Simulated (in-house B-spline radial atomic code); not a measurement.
Ionisation energies with and without relativity, with size and susceptibility from the Dirac run. Dirac energy differences include first-order Breit, QED and recoil terms. NIST's values go from ground level to ground level; the uncertainty of those that are theory runs from under 0.1 % in few-electron ions to several per cent in heavy many-electron ones. Computed with a radial B-spline atomic code at the basis-set limit: non-relativistic Hartree-Fock and Dirac-Hartree-Fock, averages of the configuration (point nuclei without relativity, finite nuclei with it).

| ion | configuration | configuration after | ionisation non-relativistic (eV) | ionisation Dirac Breit and QED (eV) | tabulated value (eV) | radius at density 0.001 (bohr) | diamagnetic susceptibility (10⁻⁶ cm³/mol) |
| --- | --- | --- | --- | --- | --- | --- | --- |
| K6+ | [Ne] 3s2 3p1 | [Ne] 3s2 | 116.65 | 116.71 | 117.56 | 2.41 | -4.468 |
| Rb6+ | [Ar] 3d10 4s2 4p1 | [Ar] 3d10 4s2 | 96.91 | 97.26 | 98.67 | 2.696 | -9.6358 |
| Cs6+ | [Kr] 4d10 5s2 5p1 | [Kr] 4d10 5s2 | 79.94 | 80.67 | 82.9 | 3.062 | -18.705 |
| Fr6+ | [Xe] 4f14 5d10 6s2 6p1 | [Xe] 4f14 5d10 6s2 | 72.93 | 75.14 | 80 | 3.178 | -26.936 |

Time and hardware: 16 timed runs behind this needed 0.03 to 2.1 s of wall time each (median 0.45 s), on one thread (processor not recorded).
